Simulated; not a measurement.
Results of a calculation; reference values are marked as such.
Neutral bohrium, 107 electrons, occupied as [Rn] 5f14 6d5 7s1 7p1 (not the ground configuration).

Code: a radial shooting solver on a logarithmic mesh with Libxc functionals. Model: scalar-relativistic Kohn-Sham, PBEsol, spin-polarised, spherical densities, finite nucleus; open shells are filled with parallel spins first (spin-orbit coupling, left out, can overturn this in heavy ions); Fermi nuclear charge, rms radius 5.97 fm (estimated from 0.836 A^(1/3) + 0.57 fm).

Energy parts (eV):
part                       energy
total                 -1128469.16
kinetic                1439005.49
electron-nucleus      -2958796.59
Hartree                 408088.39
exchange-correlation    -16766.45

Orbitals (lengths in bohr, moments of r in powers of bohr):
orbital  occ.  eigenvalue (eV)      <r^2>      <r>
1s up       1        -169812.8  0.0001650  0.01069
1s down     1        -169812.8  0.0001650  0.01069
2s up       1        -33807.87   0.002414  0.04484
2s down     1        -33807.75   0.002414  0.04484
2p up       3        -26208.86   0.002397  0.04412
2p down     3        -26208.75   0.002397  0.04412
3s up       1        -8938.359    0.01560   0.1165
3s down     1        -8938.312    0.01560   0.1165
3p up       3        -6895.617    0.01808   0.1247
3p down     3        -6895.570    0.01808   0.1247
3d up       5        -5529.476    0.01533   0.1146
3d down     5        -5529.395    0.01533   0.1146
4s up       1        -2480.604    0.06999   0.2490
4s down     1        -2480.504    0.06999   0.2490
4p up       3        -1818.076    0.08635   0.2758
4p down     3        -1817.981    0.08635   0.2758
4d up       5        -1297.686    0.09311   0.2847
4d down     5        -1297.575    0.09310   0.2847
4f up       7        -795.8853    0.08549   0.2720
4f down     7        -795.7814    0.08548   0.2720
5s up       1        -609.2701     0.2756   0.4965
5s down     1        -609.0426     0.2756   0.4965
5p up       3        -391.8003     0.3641   0.5696
5p down     3        -391.5984     0.3641   0.5696
5d up       5        -206.9507     0.4779   0.6492
5d down     5        -206.7376     0.4773   0.6489
5f up       7         -37.8291     0.8230   0.8340
5f down     7         -37.2643     0.8050   0.8265
6s up       1         -99.4799      1.243    1.055
6s down     1         -98.3707      1.225    1.048
6p up       3         -46.2028      2.011    1.338
6p down     3         -43.9845      1.955    1.319
6d up       5          -7.1066      5.332    2.130
6d down     0          -3.5173      5.226    2.103
7s up       1          -9.6277      8.620    2.765
7p up       1          -2.4139      21.87    4.346

The highest occupied level is 7p up at -2.414 eV. The configuration is held as typed, so some empty levels lie below it. Spin moment in Bohr magnetons: 7.

Run time: the run behind this took 0.29 s (wall time) on one thread (processor not recorded).
